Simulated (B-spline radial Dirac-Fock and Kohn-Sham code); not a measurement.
**Photoemission from Po at 2000 eV, detector at θ = 60°, φ = 180°**

System: the free polonium atom, configuration 1s2 2s2 2p6 3s2 3p6 3d10 4s2 4p6 4d10 4f14 5s2 5p6 5d10 6s2 6p4. Model: Dirac-Hartree-Slater photoionisation with a Latter tail; cross sections with all multipoles, angular parameters from the dipole term and its interference with E2. Program: a radial B-spline solver. Thresholds are tabulated edges, those marked * orbital energies of the model. For linearly polarised light dσ/dΩ = σ/(4π) [1 + β P₂(cos θ) + (δ + γ cos²θ) sin θ cos φ], with θ from the polarisation vector and φ the angle between the beam and the projection of the electron momentum on the plane normal to the polarisation. The dipole factor is 1 + βP₂ and the non-dipole term is the rest of the bracket. Open shells are filled statistically over j.

| subshell | threshold (eV) | σ (kb) | β | γ | δ | dipole factor | non-dipole term | dσ/dΩ (kb/sr) |
| --- | --- | --- | --- | --- | --- | --- | --- | --- |
| 4s | 995.0 | 19.1 | 1.80 | 0.72 | 0.000 | 0.775 | -0.156 | 0.943 |
| 4p1/2 | 851.0 | 21.7 | 1.47 | 0.50 | 0.013 | 0.816 | -0.119 | 1.20 |
| 4p3/2 | 705.0 | 59.1 | 1.44 | 0.26 | 0.006 | 0.819 | -0.061 | 3.57 |
| 4d3/2 | 500.0 | 78.9 | 1.18 | -0.05 | 0.009 | 0.852 | +0.003 | 5.37 |
| 4d5/2 | 473.0 | 113 | 1.28 | -0.06 | 0.010 | 0.840 | +0.004 | 7.60 |
| 4f5/2 | 184.0 | 65.0 | 1.06 | 0.29 | 0.096 | 0.867 | -0.147 | 3.73 |
| 4f7/2 | 184.0 | 82.7 | 1.06 | 0.31 | 0.097 | 0.868 | -0.150 | 4.73 |
| 5s | 177.0 | 5.03 | 1.84 | 0.46 | -0.001 | 0.770 | -0.100 | 0.268 |
| 5p1/2 | 132.0 | 5.22 | 1.65 | 0.27 | -0.005 | 0.794 | -0.053 | 0.308 |
| 5p3/2 | 104.0 | 12.6 | 1.59 | 0.12 | -0.003 | 0.801 | -0.024 | 0.782 |
| 5d3/2 | 41.47* | 11.0 | 1.33 | -0.04 | 0.011 | 0.834 | -0.001 | 0.727 |
| 5d5/2 | 37.74* | 15.3 | 1.38 | -0.03 | 0.011 | 0.827 | -0.002 | 1.01 |
| 6s | 19.81* | 0.768 | 1.84 | 0.43 | -0.001 | 0.770 | -0.091 | 0.0415 |
| 6p1/2 | 9.81* | 0.375 | 1.67 | 0.24 | -0.006 | 0.791 | -0.046 | 0.0222 |
| 6p3/2 | 7.07* | 0.751 | 1.61 | 0.11 | -0.004 | 0.799 | -0.020 | 0.0465 |

Values without a named source are computed, but for edge energies of neutral atoms, which are taken from tables.
